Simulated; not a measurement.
A made-up structure of CH₃BOSi, closed shell:

```xyz
7
angstrom
B -0.3594 0.9199 -0.0896
Si -1.2589 -0.9483 -0.5715
C 0.2852 -0.3703 0.0932
O 1.4843 -0.7326 0.5591
H -1.5288 0.7338 -0.5765
H -1.2241 -2.3618 -0.7030
H 1.5705 -1.6905 0.5356
```

It is relaxed with PBE-D4/def2-SVP and then PBE0-D4/def2-TZVP. Atoms count as bonded within 1.22 times the sum of their covalent radii (H–H: 0.88 Å). The end point is not checked to be a true minimum.

(1) Does its bonding change? (Judge from chemistry; the calculation decides.)

Answers

(1) By the calculation: Yes. Formed: none; broken: Si2–H5.

Where it ends: The first stage lowers the energy by 2.23 eV in 17 steps. It ends as CH₃BOSi ([OH][C]1[BH][SiH]1):
```
7
angstrom
B -0.8165 0.4474 -0.3011
Si -1.1446 -1.3743 -0.5748
C 0.2500 -0.5470 0.0630
O 1.4766 -0.4560 0.5756
H -1.0974 1.5989 -0.3295
H -1.5544 -2.7821 -0.8506
H 1.8550 -1.3367 0.6648
```

Labels in which every atom is bracketed show which atoms are joined, not bond orders.

For scale, one of the runs: PBE0-D4/def2-TZVP relaxation, 148 basis functions, launched by `dft run in.yaml --threads 2 --pin off --events-out ev --progress --plain --max-ram 4352MiB`. The run took about 20 s on 2 CPU threads of an Arm Neoverse V2 (shared host).
